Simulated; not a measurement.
Values are calculated unless marked as measured or tabulated.
Species: Ar+. Configuration: [Ne] 3s2 3p5.

Code: a radial shooting solver on a logarithmic mesh with Libxc functionals. Model: Dirac Kohn-Sham, PBE, spin-unpolarised, spherical densities, point nucleus; open shells are shared between the two j in proportion to 2j + 1; speed of light set to 102.777 atomic units (0.75 times the physical value, a model run).

Energy parts (eV):
| part | energy |
|---|---|
| total | -14425.618 |
| kinetic | 14596.272 |
| electron-nucleus | -34298.206 |
| Hartree | 6106.997 |
| exchange-correlation | -830.681 |

Orbitals (lengths in bohr, moments of r in powers of bohr; r(90%) holds 90 % of the orbital's charge):
orbital,occ.,eigenvalue (eV),<1/r>,r(90%),<r^2>,<r>,small-component weight
1s1/2,2,-3144.770,17.81,0.153,0.009813,0.08535,7.34e-03
2s1/2,2,-312.6045,3.587,0.644,0.2016,0.4120,1.18e-03
2p1/2,2,-246.5043,3.500,0.619,0.1732,0.3730,1.14e-03
2p3/2,4,-242.5004,3.447,0.625,0.1769,0.3773,1.13e-03
3s1/2,2,-36.8856,1.020,2.05,2.151,1.364,2.06e-04
3p1/2,1.66667,-22.3435,0.8857,2.40,2.819,1.543,1.63e-04
3p3/2,3.33333,-21.9882,0.8759,2.42,2.871,1.557,1.60e-04

The highest occupied level is 3p3/2 at -21.988 eV. The density falls to 0.001 e/bohr^3 at r = 3.44 bohr.

Timing: the calculation behind this needed 0.1 s (wall time) on one thread (processor not recorded).
